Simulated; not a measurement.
System: SnIF, charge 0, singlet. SnIF (SMILES [F][Sn][I]).
B3LYP-D3(BJ)/def2-TZVP minimum from the program:
```
Sn
F 1 1.9546
I 1 2.7544 2 98.15
```

Total energies in def2-TZVPP, 18 correlated electrons, 19 frozen orbitals. Radicals and triplets start from unrestricted determinants; spin-orbit coupling is neglected. Cores are frozen in correlated methods (noble-gas shells, and filled d and f shells in the p block). Past Kr the def2 sets carry scalar-relativistic core potentials. Spin-orbit terms, left out, reach several kcal/mol for Br and I, and more for heavier atoms.

| method | program | energy (Eh) | minus CCSDT(Q) (mEh) |
|---|---|---|---|
| HF | unnamed code | -609.59931 | 506.09 |
| MP2 | unnamed code | -610.06764 | 37.76 |
| CCSD | unnamed code | -610.08508 | 20.32 |
| CCSD(T) | unnamed code | -610.10352 | 1.88 |
| CCSDT(Q) | unnamed code | -610.10540 | 0.00 |

Rough core times of the program's runs on a shared machine: CCSD(T) under 20 s, CCSDT(Q) 40 min.
